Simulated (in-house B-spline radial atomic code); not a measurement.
Whole-atom quantities along the 3-electron series, configuration [He] 2s1. Breit and QED terms are first order and not part of the total energy; the density at the nucleus is averaged over the nuclear charge. Computed with an all-electron radial atomic-structure program (B-spline basis): Dirac-Hartree-Fock, average of the configuration, finite nuclei.

For ions that NIST doesn't list, the configuration is carried over from the isoelectronic series.

```tsv
ion	Z	E/Z² (Eh)	Σ<r²> (bohr²)	n(0)/Z³ (bohr⁻³)	Lamb diamagnetic shielding (ppm)	repulsion over attraction	Breit energy (eV)	vacuum polarisation (eV)	Dirac less non-relativistic energy (Eh)
Hs105+	108	-1.3801	0.0024453	13.785	6880.03	0.0036981	647.67	-508.04	-3085.8
Mt106+	109	-1.3878	0.0023669	14.485	7035.77	0.0036505	670.5	-540.37	-3233.15
Ds107+	110	-1.3957	0.0022906	15.271	7197.57	0.0036033	694.11	-575.11	-3387.45
Rg108+	111	-1.4039	0.0022161	16.185	7366.37	0.0035563	718.59	-612.7	-3549.42
Cn109+	112	-1.4123	0.0021437	17.114	7540.74	0.00351	743.83	-652.63	-3718.26
Fl111+	114	-1.43	0.0020046	19.186	7909.94	0.0034189	796.9	-741.18	-4079.46
Mc112+	115	-1.4392	0.0019377	20.383	8106.32	0.0033738	824.86	-790.6	-4273.05
Lv113+	116	-1.4488	0.0018726	21.601	8309.54	0.0033294	853.7	-843.09	-4474.87
Ts114+	117	-1.4586	0.0018091	22.952	8521.88	0.0032853	883.6	-899.73	-4686.48
Og115+	118	-1.4688	0.0017473	24.402	8743.14	0.0032417	914.55	-960.52	-4907.92
```

With what power of Z does the column «Σ<r²> (bohr²)» change over this range?

A fit of the logarithm of its size against log Z from Z = 108 to 118 has slope -3.79. Unscreened non-relativistic hydrogenic orbitals would give -2.

Time and hardware: 20 timed runs behind this needed 0.02 to 0.35 s of wall time each (median 0.09 s), on one thread (processor not recorded).
